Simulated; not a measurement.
Consider the redistribution: `[SH][InH2]` + `CC[BH][AlH][CH3]` → `C[CH2][InH2]` + `[CH3][AlH][BH]S`.

Program: an electronic-structure code. Geometries: PBE0-D4/def2-TZVP. ΔE: electronic, gas phase. CCSD(T)/CBS is the MP2 limit (def2-TZVPP, def2-QZVPP) plus CCSD(T) − MP2 in def2-TZVPP, frozen cores. Functionals use def2-TZVPP. B3LYP here is the variant with VWN-RPA as its local correlation; programs differ in this. def2 core potentials past Kr. For In outer-core shells are correlated without core-valence functions, which leaves a few kJ/mol of doubt a bond. Each species was taken in one conformer, which may not be the lowest.

`[SH][InH2]`:

Z-matrix (Å, degrees):
```
In
S 1 2.389
H 1 1.712 2 116.1
H 1 1.710 2 114.1 3 -180.0
H 2 1.343 1 94.5 3 -0.0
```

`CC[BH][AlH][CH3]`:

```xyz
15

C    -0.899    1.048   -1.616
C    -1.630    0.776   -0.284
B    -1.082   -0.620    0.168
Al    0.521   -0.951    1.532
C     2.398   -0.814    0.972
H    -1.134    0.288   -2.364
H    -1.194    2.019   -2.022
H     0.188    1.065   -1.491
H    -2.707    0.762   -0.479
H    -1.426    1.601    0.405
H    -1.572   -1.561   -0.410
H     0.206   -1.304    3.062
H     2.639    0.227    0.726
H     3.102   -1.143    1.740
H     2.590   -1.394    0.063
```

`C[CH2][InH2]`:

```xyz
10

C    -0.525    1.188   -0.466
C     0.607    0.343    0.102
In    0.121   -1.733    0.479
H    -0.214    2.225   -0.634
H    -1.388    1.215    0.205
H    -0.882    0.799   -1.423
H     0.971    0.759    1.048
H     1.474    0.347   -0.567
H     1.306   -2.819    1.125
H    -1.471   -2.323    0.130
```

`[CH3][AlH][BH]S`:

Cartesian coordinates in Å:
```
C -0.763 1.585 0.592
Al -0.698 -0.074 -0.445
B 1.122 -1.047 -0.917
S 1.946 -2.275 0.055
H -1.265 1.408 1.551
H -1.359 2.344 0.074
H 0.220 2.010 0.805
H -2.082 -0.715 -0.915
H 1.760 -0.828 -1.909
H 1.119 -2.408 1.109
```

Is it downhill or uphill in electronic energy at CCSD(T)/CBS, and by how much? (An estimate is asked.)

Computed: Uphill: ΔE = +0.19 eV.

What do these levels give: B3LYP-D4, CCSD(T)/def2-TZVPP, HF/def2-QZVPP, MP2/def2-QZVPP, HF/CBS(def2), CCSD/CBS(def2)? (An estimate is asked.)

Computed: B3LYP-D4 0.20, CCSD(T)/def2-TZVPP 0.16, HF/def2-QZVPP 0.40, MP2/def2-QZVPP 0.16, HF/CBS(def2) 0.40, CCSD/CBS(def2) 0.23 eV.

Largest T1 diagnostic among the species: 0.014.

In def2-TZVPP, CCSD(T) changes the Hartree–Fock value by −0.23 eV (the triples alone add −0.04 eV) and MP2 changes it by −0.25 eV. From PBE to PBE0 (25 % exact exchange), in def2-TZVPP and without D4, ΔE moves by +0.06 eV.

Wall times of runs on species here (5 to 15 atoms): PBE0-D4/def2-TZVPP single point (4 runs), 1.4 to 4.1 s each on 2 to 4 threads; CCSD(T)/def2-QZVPP single point, 2.8 s on one NVIDIA H100 GPU, with 2 threads; B3LYP-D4/def2-TZVPP single point (4 runs), 2 to 7.5 s each on 2 to 4 threads; CCSD(T)/def2-TZVPP single point (4 runs), 9 s to 19 min each on 2 to 4 threads; PBE0-D4/def2-TZVP relaxation (4 runs), 8.5 s to 1.8 min each on 2 to 4 threads; PBE0-D4/def2-TZVP vibrational analysis (3 runs), 27 s to 1.9 min each on 2 to 4 threads. They ran on AMD EPYC 9R14 or Arm Neoverse V1 (where recorded). Some hosts and some GPUs were shared, so the times are rough. The program was a development build.
